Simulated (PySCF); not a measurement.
(3E)-2-fluoropenta-1,3-diene (C5H7F), SMILES C=C(F)/C=C/C. Heavy atoms are numbered as in [CH2:1]=[C:2]([F:3])/[CH:4]=[CH:5]/[CH3:6]. Hydrogens are named by the atom that carries them.

Geometry: r2SCAN-D4/def2-SVP. One conformer was computed; it need not be the lowest.

Level of theory: PBE/def2-TZVP in PySCF.

ESP charges are fitted to the potential on shells at 1.4 to 2.0 van der Waals radii. Atomic charges (e), one atom of each kind:

```json
[
 {"atom": "C1 (CH2)", "Löwdin": "-0.21", "meta-Löwdin": "-0.34", "ESP fit": "-0.65", "IAO": "-0.39", "Mulliken": "-0.34"},
 {"atom": "C2", "Löwdin": "-0.33", "meta-Löwdin": "?", "ESP fit": "0.42", "IAO": "0.29", "Mulliken": "0.28"},
 {"atom": "F3", "Löwdin": "0.21", "meta-Löwdin": "-0.25", "ESP fit": "-0.18", "IAO": "-0.26", "Mulliken": "-0.17"},
 {"atom": "C4 (CH)", "Löwdin": "-0.16", "meta-Löwdin": "?", "ESP fit": "-0.45", "IAO": "-0.19", "Mulliken": "-0.21"},
 {"atom": "C5 (CH)", "Löwdin": "-0.17", "meta-Löwdin": "?", "ESP fit": "0.16", "IAO": "-0.12", "Mulliken": "-0.08"},
 {"atom": "C6 (CH3)", "Löwdin": "-0.30", "meta-Löwdin": "?", "ESP fit": "-0.51", "IAO": "-0.43", "Mulliken": "-0.33"},
 {"atom": "H on C1", "Löwdin": "0.13", "meta-Löwdin": "?", "ESP fit": "0.22", "IAO": "0.16", "Mulliken": "0.12"},
 {"atom": "H on C4", "Löwdin": "0.15", "meta-Löwdin": "0.12", "ESP fit": "0.21", "IAO": "0.15", "Mulliken": "0.10"},
 {"atom": "H on C5", "Löwdin": "0.15", "meta-Löwdin": "0.12", "ESP fit": "0.09", "IAO": "0.15", "Mulliken": "0.12"},
 {"atom": "H on C6", "Löwdin": "0.13", "meta-Löwdin": "0.13", "ESP fit": "0.15", "IAO": "0.16", "Mulliken": "0.13"}
]
```

Q: Fill in the missing entries. (An estimate is asked for; the answer gives what the named calculation found.)

A: 
- C2, meta-Löwdin: 0.29
- C4 (CH), meta-Löwdin: -0.16
- C5 (CH), meta-Löwdin: -0.09
- C6 (CH3), meta-Löwdin: -0.34
- H on C1, meta-Löwdin: 0.14

Q: Give the Mayer and Wiberg (Löwdin basis) orders of the bonds. (The exact figures need the calculation; the answer reports its results.)

A: 
| bond | Mayer | Wiberg |
|---|---|---|
| C1–C2 | 1.78 | 2.00 |
| C2–F3 | 1.09 | 1.69 |
| C2–C4 | 1.11 | 1.29 |
| C4–C5 | 1.81 | 1.92 |
| C5–C6 | 1.00 | 1.33 |
